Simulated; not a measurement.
A set of 12 reactions (group exchange), with CCSD(T)/CBS values in kJ/mol:

```tsv
reaction	ΔE
`O[SiH](O)[SiH3]` + `C[CH2][GeH3]` → `C[CH]([SiH3])[GeH3]` + `O[SiH2]O`	-10.6
`[SiH3]SC1CO1` + `B1B[SiH2]1` → `[SiH3]B1B[SiH2]1` + `SC1CO1`	37.3
`[CH3][In]([F])[c]1ccccc1` + `CC(C)CO` → `[CH3][In]([OH])[F]` + `CC(C)Cc1ccccc1`	-94.2
`C=C(F)B(O)F` + `CCO` → `OBF` + `C=C(F)C(C)O`	22.1
`C[SiH2]OCO` + `OCC[SiH2]O` → `C[SiH2]C[SiH2]O` + `OCOCO`	102.0
`[SiH3]C[NH][AlH][SH]` + SiH₄ → `[SiH3][AlH][SH]` + `NC[SiH3]`	85.8
`C[Si](O)(F)Cl` + `C=C(N)I` → `C[Si](N)(O)F` + `C=C(Cl)I`	61.4
`CC(O)(F)[SiH2]F` + `O=CC=O` → `O=C[SiH2]F` + `CC(O)(F)C=O`	-8.3
`F/C=C/Cl` + `C#C` → `C#C/C=C/F` + HCl	-63.1
`C=[N][Al]([SiH3])[SiH3]` + `CCCCl` → `CC([SiH3])CCl` + `C=[N][AlH][SiH3]`	23.6
`CN[SiH]([SiH3])Cl` + `C[NH][AlH][NH2]` → `[NH2][AlH][SiH]([SiH3])Cl` + `CNNC`	286.6
`C[CH2][AlH][SeH]` + `C[BH][GeH3]` → `C[B]([GeH3])[SeH]` + `C[CH2][AlH2]`	38.0
```

Isolated molecules relaxed with PBE0-D4/def2-TZVP; ΔE leaves out vibrations. CBS: MP2 limit from def2 TZ/QZ plus the TZ coupled-cluster correction, frozen cores. This one scheme is used for every species. Double bonds are as drawn, so ΔE can hold a change between cis and trans. Functionals use def2-TZVPP. B3LYP here is the variant with VWN-RPA as its local correlation; programs differ in this. def2 core potentials past Kr. For Ge, I, In, Se outer-core shells are correlated without core-valence functions, which leaves a few kJ/mol of doubt a bond. Scalar relativity is left out up to krypton. One conformer a species, not always the lowest.

Q: Give the mean, mean absolute and largest difference (level minus CCSD(T)/CBS, kJ/mol) for: PBE-D4, r2SCAN-D4, PBE0-D4, B3LYP-D4, PBE, r2SCAN, B3LYP, HF/def2-TZVPP, SCS-MP2/def2-TZVPP, CCSD/def2-TZVPP, CCSD(T)/def2-TZVPP, HF/def2-QZVPP, MP2/def2-QZVPP, MP2/CBS(def2). (Best estimate.)

A: Computed: 
```csv
level,mean,mean absolute,largest
PBE-D4,-2.6,10.7,-34.1
r2SCAN-D4,0.5,4.9,11.4
PBE0-D4,-1.3,8.5,-24.3
B3LYP-D4,1.6,3.6,7.9
PBE,-1.7,12.2,-35.8
r2SCAN,0.8,5.5,11.4
B3LYP,2.9,5.7,13.5
HF/def2-TZVPP,5.8,6.0,16.5
SCS-MP2/def2-TZVPP,0.7,3.9,11.2
CCSD/def2-TZVPP,0.7,1.6,7.8
CCSD(T)/def2-TZVPP,-0.5,2.2,6.5
HF/def2-QZVPP,6.0,6.2,16.8
MP2/def2-QZVPP,0.3,5.9,17.7
MP2/CBS(def2),0.4,6.1,18.2
```

The largest T1 diagnostic in the set is 0.016, for `O=CC=O` (customary mark 0.02).

CCSD(T)/CBS is a level of theory with its own doubt, and the functionals carry their triple-zeta basis error, so these figures describe this set and don't rank the functionals.

Wall-clock times of runs on species here (2 to 24 atoms): PBE-D4/def2-TZVPP single point (48 runs), 0.25 to 7 s each on 2 to 4 threads, plus one NVIDIA H100 GPU for 4 of the runs; B3LYP-D4/def2-TZVPP single point (48 runs), 0.25 to 12 s each on 2 to 4 threads, plus one NVIDIA H100 GPU for 4 of the runs; CCSD(T)/def2-QZVPP single point (7 runs), 0.95 s to 2.5 min each on 2 to 4 threads, plus one NVIDIA H100 GPU for 2 of the runs; PBE0-D4/def2-TZVP vibrational analysis (31 runs), 1.5 s to 6.6 min each on 2 to 4 threads, plus one NVIDIA H100 GPU for one of the runs. They ran on various AMD EPYC, Arm Neoverse and Intel Xeon processors (where recorded). Some hosts and some GPUs were shared, and the program was a development build.
